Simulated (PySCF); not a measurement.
Job file and geometry (Å, from GFN2-xTB) of an NMR shielding run on `[BH3-][P@+]1(C(F)=C(F)F)C[C@H](F)C1`, C$_{5}$H$_{8}$BF$_{4}$P, PySCF 2.14.0, density-fitted response routines, GIAO PBE0/pcSseg-1 NMR shielding, non-relativistic, gas phase; density fitting, a coarse starting grid and PySCF grid level 2 are the driver's defaults:

```
$ OMP_NUM_THREADS=1 python probes_run.py task.json out

{"job": {"kind": "nmr", "xc": "PBE0", "basis": "pcSseg-1"}, "charge": 0, "multiplicity": 1}
B     -0.350836     2.434999    -0.133257
P     -0.132738     0.531976    -0.123713
C      1.520112    -0.135352    -0.566565
F      1.690178    -0.533510    -1.838254
C      2.552936    -0.070554     0.264509
F      3.805328    -0.421271     0.043914
F      2.380641     0.329901     1.518439
C     -1.203851    -0.676615    -1.040961
C     -1.143442    -1.654648     0.140918
F     -2.354972    -2.222130     0.440737
C     -0.659330    -0.660945     1.206833
H      0.402015     2.833552     0.691363
H     -0.068787     2.755637    -1.240951
H     -1.499589     2.564259     0.139649
H     -0.857118    -1.050469    -2.002081
H     -2.209210    -0.268874    -1.153259
H     -0.450099    -2.485729    -0.023636
H     -1.507908    -0.239543     1.747581
H      0.076867    -1.021435     1.921273
```

Problem. What does the program print?

Solution. 
```
coarse grid: 17448 points
cycle   1  E = -959.7313828959  dE =  1.744e+00  |g| = 9.346e-01  |ddm| = 4.034e+00
cycle   2  E = -959.5557879850  dE =  1.756e-01  |g| = 1.401e+00  |ddm| = 1.915e+00
cycle   3  E = -959.9021434201  dE = -3.464e-01  |g| = 1.335e-01  |ddm| = 1.181e+00
cycle   4  E = -959.9053450020  dE = -3.202e-03  |g| = 5.129e-02  |ddm| = 1.609e-01
cycle   5  E = -959.9058311738  dE = -4.862e-04  |g| = 1.360e-02  |ddm| = 5.319e-02
cycle   6  E = -959.9058604685  dE = -2.929e-05  |g| = 4.092e-03  |ddm| = 1.407e-02
cycle   7  E = -959.9058635799  dE = -3.111e-06  |g| = 8.362e-04  |ddm| = 4.178e-03
final grid: 168568 points
cycle   8  E = -959.9976334328  dE = -6.654e-05  |g| = 1.006e-02  |ddm| = 3.750e-02
cycle   9  E = -959.9976172717  dE =  1.616e-05  |g| = 1.411e-02  |ddm| = 1.767e-02
cycle  10  E = -959.9976556619  dE = -3.839e-05  |g| = 1.439e-03  |ddm| = 1.014e-02
cycle  11  E = -959.9976560997  dE = -4.378e-07  |g| = 3.430e-04  |ddm| = 1.680e-03
cycle  12  E = -959.9976561198  dE = -2.017e-08  |g| = 1.709e-04  |ddm| = 4.989e-04
cycle  13  E = -959.9976561270  dE = -7.145e-09  |g| = 3.658e-05  |ddm| = 1.946e-04
cycle  14  E = -959.9976561273  dE = -2.872e-10  |g| = 9.991e-06  |ddm| = 4.388e-05
converged SCF energy = -959.9976561273

GIAO shielding tensors (ppm)
atom      isotropic    diamagn.    paramagn.     s11        s22        s33       span
  0 B      146.922     188.000     -41.078    136.616    146.445    157.704     21.089
  1 P      340.444     966.636    -626.192    283.721    305.954    431.657    147.936
  2 C       51.447     258.534    -207.088     13.159     56.987     84.195     71.036
  3 F      373.216     472.017     -98.801    292.235    393.963    433.450    141.215
  4 C       17.391     251.214    -233.823    -54.883     50.389     56.668    111.552
  5 F      251.317     469.125    -217.808    195.699    277.819    280.434     84.734
  6 F      278.456     476.624    -198.168    248.047    285.944    301.378     53.331
  7 C      151.201     256.985    -105.784    133.244    142.251    178.107     44.863
  8 C       99.905     248.846    -148.941     66.276     80.685    152.755     86.479
  9 F      335.297     467.946    -132.649    262.935    364.673    378.282    115.348
 10 C      146.346     254.586    -108.240    131.290    136.915    170.833     39.544
 11 H       30.579      28.471       2.108     26.698     29.804     35.235      8.537
 12 H       30.465      28.266       2.199     26.965     29.011     35.419      8.454
 13 H       30.828      28.989       1.839     26.786     29.701     35.997      9.211
 14 H       28.503      30.952      -2.448     24.495     27.123     33.892      9.397
 15 H       28.883      31.432      -2.549     25.898     27.450     33.300      7.402
 16 H       26.273      30.781      -4.508     21.941     28.115     28.763      6.822
 17 H       28.866      31.534      -2.668     26.065     27.418     33.116      7.052
 18 H       28.733      31.374      -2.640     24.588     27.682     33.930      9.342
```

Size and cost of the density-fitted run: 234 basis functions, 94 s wall time on 1 thread of an Arm Neoverse N1, shared host; peak memory 1.1 GiB.
